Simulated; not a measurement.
Reaction (ligand exchange at the Si–O bond): `CO[SiH2]OC(C)=O` + NH₃ → `CO[SiH2]N` + `CC(=O)O`

Isolated molecules relaxed with PBE0-D4/def2-TZVP; ΔE leaves out vibrations. CCSD(T)/CBS adds triple-zeta CCSD(T) − MP2 to the extrapolated MP2 energy (def2 sets, frozen cores). This one scheme is used for every species. DFT in def2-TZVPP. One conformer a species, not always the lowest.

`CO[SiH2]OC(C)=O`:

Cartesian coordinates in Å:
```
C -0.701 -1.206 2.438
O -0.065 0.039 2.249
Si -0.272 0.975 0.933
O 0.389 0.095 -0.356
C 0.363 0.701 -1.549
C 0.941 -0.131 -2.647
O -0.091 1.810 -1.678
H -0.611 -1.480 3.490
H -0.227 -1.982 1.830
H -1.766 -1.158 2.180
H 0.495 2.208 1.173
H -1.714 1.173 0.659
H 1.973 -0.392 -2.404
H 0.383 -1.066 -2.730
H 0.902 0.415 -3.586
```

NH₃:

Cartesian coordinates in Å:
```
N 0.173 -0.069 0.212
H 0.069 -0.827 -0.452
H -0.755 0.163 0.545
H 0.512 0.733 -0.305
```

`CO[SiH2]N`:

```xyz
11

C    -0.960    1.102    0.927
O    -0.462   -0.207    1.051
Si    0.093   -1.073   -0.234
N     1.446   -0.435   -1.054
H    -0.176    1.801    0.614
H    -1.782    1.155    0.202
H    -1.339    1.421    1.900
H    -0.979   -1.154   -1.264
H     0.438   -2.380    0.365
H     1.355    0.161   -1.858
H     2.365   -0.391   -0.648
```

`CC(=O)O`:

```xyz
8

C     0.285   -0.028   -0.917
C    -0.426    0.003    0.398
O    -1.615   -0.025    0.558
O     0.439    0.070    1.428
H     0.902    0.866   -1.024
H     0.953   -0.890   -0.954
H    -0.441   -0.082   -1.723
H    -0.096    0.086    2.234
```

```csv
level,ΔE (kJ/mol)
PBE0,25.4
MP2/def2-QZVPP,35.2
```

Q: What does CCSD(T)/CBS give? (An estimate is asked.)

A: The calculation gave: +35.5 kJ/mol. The listed levels differ from it by -10.1, -0.3 kJ/mol.

Largest T1 diagnostic among the species: 0.015.

The D4 term adds +4.9 kJ/mol with B3LYP and +3.0 kJ/mol with PBE0; it sums over pairs of atoms, weighted by their polarisabilities, and B3LYP, whose exchange is more repulsive, gets the larger term.

B3LYP here is the variant with VWN-RPA as its local correlation; programs differ in this.

CCSD(T)/CBS has its own doubt, a few kJ/mol and more with outer-core shells, so smaller differences from it don't rank the levels.

Wall-clock times of runs on species here (4 to 15 atoms): PBE0-D4/def2-TZVPP single point (4 runs), 0.46 to 3.4 s each on 2 threads, plus one NVIDIA H100 GPU for one of the runs; CCSD(T)/def2-TZVPP single point (4 runs), 1.6 to 15 s each on 2 threads, plus one NVIDIA H100 GPU for 2 of the runs; CCSD(T)/def2-QZVPP single point (2 runs), 10 to 20 s each on 2 threads, plus one NVIDIA H100 GPU for one of the runs; PBE0-D4/def2-TZVP vibrational analysis (2 runs), 7.5 to 43 s each on 2 threads. The processor was AMD EPYC 7R13 (where recorded). Some hosts and some GPUs were shared, and the program was a development build.
